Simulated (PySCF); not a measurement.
# Electron correlation in Hs(93+) (hassium, charge +93)

[Ne] 3s2 3p3, high-spin 4S determinant. Calculation: PySCF 2.14, in an uncontracted even-tempered set (16 s from 40 bohr⁻², ratio 2.5; 13 p from 52 bohr⁻², ratio 2.5; 4 d from 190 bohr⁻², ratio 2.7; 4 f from 290 bohr⁻², ratio 2.7); scalar relativity by spin-free X2C-1e. Frozen: 1s2; 13 electrons correlated; the 18 highest virtual orbitals of each spin left out.

| level | correlation energy (mhartree) |
| --- | --- |
| CCSD | -643.28 |
| (T) | -0.17 |
| CCSD(T) | -643.45 |

Diagnostics: T1 = 4.5e-05, D1 = 0.0001, largest double amplitude 0.008.

Q: Is a single reference adequate?

A: Yes, within this model without spin-orbit coupling: T1 lies below 0.03 and no double amplitude reaches 0.07.

At this charge the one-electron X2C treatment keeps the bare 1/r₁₂, with no two-electron picture change or Breit term. The effect here is smaller than on the frozen 1s shell; and a scalar Hamiltonian misses the large spin-orbit splitting of the p shells, which matters for ns² → np² pairs.

Spin-orbit coupling is strong in this species, so the high-spin LS determinant is a model state.
